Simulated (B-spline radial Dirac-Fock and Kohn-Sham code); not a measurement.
Dipole and non-dipole photoemission parameters of Cf⁵⁺ 5d3/2

System: the Cf⁵⁺ ion, configuration [Rn] 5f7; threshold 212.4 eV (orbital energy of the model). These are calculated numbers from a radial B-spline solver; the model is Dirac-Hartree-Slater photoionisation with a Latter tail; cross sections with all multipoles, angular parameters from the dipole term and its interference with E2.

For linearly polarised light dσ/dΩ = σ/(4π) [1 + β P₂(cos θ) + (δ + γ cos²θ) sin θ cos φ], with θ from the polarisation vector and φ the angle between the beam and the projection of the electron momentum on the plane normal to the polarisation.

| hν (eV) | σ (kb) | β | γ | δ |
| --- | --- | --- | --- | --- |
| 270 | 157 | 1.025 | -0.257 | 0.081 |
| 297 | 117 | 0.404 | 0.294 | -0.021 |
| 300 | 114 | 0.330 | 0.330 | -0.030 |
| 328 | 97.8 | -0.294 | 0.415 | -0.072 |
| 400 | 90.4 | -0.884 | -0.013 | 0.015 |
| 438 | 91.4 | -0.840 | -0.123 | 0.061 |
| 454 | 91.9 | -0.795 | -0.141 | 0.075 |
| 1000 | 66.7 | 0.529 | 0.234 | 0.036 |
| 1253.6 | 51.8 | 0.771 | 0.197 | 0.013 |
| 1486.9 | 41.2 | 0.919 | 0.136 | 0.003 |
| 1500 | 40.7 | 0.926 | 0.132 | 0.002 |
| 1750 | 32.3 | 1.039 | 0.069 | -0.001 |
| 1890 | 28.6 | 1.088 | 0.039 | -0.001 |
| 2630 | 16.0 | 1.259 | -0.043 | 0.009 |
| 2680 | 15.5 | 1.267 | -0.045 | 0.010 |
| 2984.4 | 12.6 | 1.308 | -0.045 | 0.015 |
| 3240 | 10.7 | 1.336 | -0.035 | 0.020 |
| 3690 | ? | ? | ? | ? |
| 3800 | 7.65 | 1.380 | 0.010 | 0.030 |
| 3890 | 7.27 | 1.386 | 0.019 | 0.032 |
| 4000 | 6.85 | 1.392 | 0.031 | 0.034 |
| 5650 | 3.10 | 1.446 | 0.274 | 0.058 |
| 6000 | 2.68 | 1.450 | 0.334 | 0.063 |
| 6870 | 1.91 | 1.456 | 0.484 | 0.074 |
| 7160 | 1.72 | 1.456 | 0.535 | 0.077 |
| 7400 | 1.58 | 1.456 | 0.577 | 0.080 |

Task: Give the values at 3690 eV.

Result: σ = 8.14 kb, β = 1.373, γ = -0.001, δ = 0.028.
